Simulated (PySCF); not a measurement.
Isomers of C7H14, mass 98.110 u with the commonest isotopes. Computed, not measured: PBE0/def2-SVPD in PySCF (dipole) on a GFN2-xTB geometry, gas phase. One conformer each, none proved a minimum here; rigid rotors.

Question: Order these by rotational constant A, smallest first.
A. `[CH3:1][CH2:2][C:3]([CH3:4])=[C:5]([CH3:6])[CH3:7]` with C1–C2–C3–C4 -88°
B. 2,3,3-trimethyl-1-butene, `C=C(C)C(C)(C)C`
C. `[CH2:1]=[C:2]([CH3:3])[C@H:4]([CH3:5])[CH2:6][CH3:7]` with C1–C2–C4–C5 -125°, C2–C4–C6–C7 -60°
D. `[CH3:1][CH2:2][C@@H:3]1[CH2:4][CH2:5][C@@H:6]1[CH3:7]` with C1–C2–C3–C4 -71°, C2–C3–C4–C5 -136°, C3–C4–C5–C6 12°, C4–C5–C6–C7 106°, C2–C3–C6–C5 134°

Answer: C (2799 MHz), B (3161 MHz), A (3371 MHz), D (4206 MHz).

Question: Order these by radius of gyration √(Σ m r²/M), smallest first.
A. `[CH3:1]/[CH:2]=[C:3](/[CH3:4])[CH:5]([CH3:6])[CH3:7]` with C2–C3–C5–C6 139°
B. `[CH2:1]=[C:2]([CH3:3])[C@H:4]([CH3:5])[CH2:6][CH3:7]` with C1–C2–C4–C5 -125°, C2–C4–C6–C7 -60° (2,3-dimethyl-1-pentene)
C. 2,3,3-trimethyl-1-butene (`C=C(C)C(C)(C)C`)
D. `[CH3:1][CH2:2][C@@H:3]1[CH2:4][CH2:5][C@@H:6]1[CH3:7]` with C1–C2–C3–C4 -71°, C2–C3–C4–C5 -136°, C3–C4–C5–C6 12°, C4–C5–C6–C7 106°, C2–C3–C6–C5 134°
E. `[CH3:1][CH2:2][C:3]([CH3:4])=[C:5]([CH3:6])[CH3:7]` with C1–C2–C3–C4 -88°

Answer: C (1.817 Å), B (1.902 Å), D (1.923 Å), A (1.943 Å), E (1.968 Å).

Question: Order these by rotational constant C, smallest first.
A. `[CH3:1][CH2:2][C:3]([CH3:4])=[C:5]([CH3:6])[CH3:7]` with C1–C2–C3–C4 -88°
B. `[CH2:1]=[CH:2][CH2:3][C:4]([CH3:5])([CH3:6])[CH3:7]` with C1–C2–C3–C4 116° (4,4-dimethyl-1-pentene)
C. 2,3,3-trimethyl-1-butene, `C=C(C(C)(C)C)C`
D. `[CH3:1][CH2:2][C@@H:3]1[CH2:4][CH2:5][C@@H:6]1[CH3:7]` with C1–C2–C3–C4 -71°, C2–C3–C4–C5 -136°, C3–C4–C5–C6 12°, C4–C5–C6–C7 106°, C2–C3–C6–C5 134°
E. `[CH2:1]=[C:2]([CH3:3])[C@H:4]([CH3:5])[CH2:6][CH3:7]` with C1–C2–C4–C5 -125°, C2–C4–C6–C7 -60° (2,3-dimethyl-1-pentene)

Answer: A (1415 MHz), D (1487 MHz), B (1605 MHz), E (1686 MHz), C (1891 MHz).

```json
{"SMILES": "CCC(C)=C(C)C", "point group": "C1", "Ia (u·Å²)": "149.94", "Ib (u·Å²)": "253.21", "Ic (u·Å²)": "357.12", "κ": "-0.41", "μa (D)": "0.04", "μb (D)": "0.00", "μc (D)": "0.01"}
{"SMILES": "C=C(C)[C@H](C)CC", "point group": "C1", "Ia (u·Å²)": "180.57", "Ib (u·Å²)": "229.35", "Ic (u·Å²)": "299.73", "κ": "-0.07", "μa (D)": "0.19", "μb (D)": "0.37", "μc (D)": "0.28"}
{"SMILES": "CC[C@@H]1CC[C@@H]1C", "point group": "C1", "Ia (u·Å²)": "120.15", "Ib (u·Å²)": "265.42", "Ic (u·Å²)": "339.83", "κ": "-0.69", "μa (D)": "0.00", "μb (D)": "0.07", "μc (D)": "0.13"}
{"SMILES": "C=C(C)C(C)(C)C", "point group": "C1", "Ia (u·Å²)": "159.88", "Ib (u·Å²)": "220.50", "Ic (u·Å²)": "267.23", "κ": "-0.37", "μa (D)": "0.25", "μb (D)": "0.44", "μc (D)": "0.00"}
{"SMILES": "C=CCC(C)(C)C", "point group": "C1", "Ia (u·Å²)": "121.53", "Ib (u·Å²)": "308.93", "Ic (u·Å²)": "314.90", "κ": "-0.98", "μa (D)": "0.31", "μb (D)": "0.08", "μc (D)": "0.05"}
{"SMILES": "C/C=C(/C)C(C)C", "point group": "C1", "Ia (u·Å²)": "159.93", "Ib (u·Å²)": "260.18", "Ic (u·Å²)": "320.60", "κ": "-0.54", "μa (D)": "0.17", "μb (D)": "0.18", "μc (D)": "0.07"}
```

Timing: 6 timed runs behind this (TDDFT PBE0/def2-SVPD; inputs of 21 atoms) took 40 s to 2.3 min of wall time each (median 56 s), on one thread of various AMD EPYC, Arm Neoverse and Intel Xeon processors. The hosts were shared with other jobs, which can slow a run.
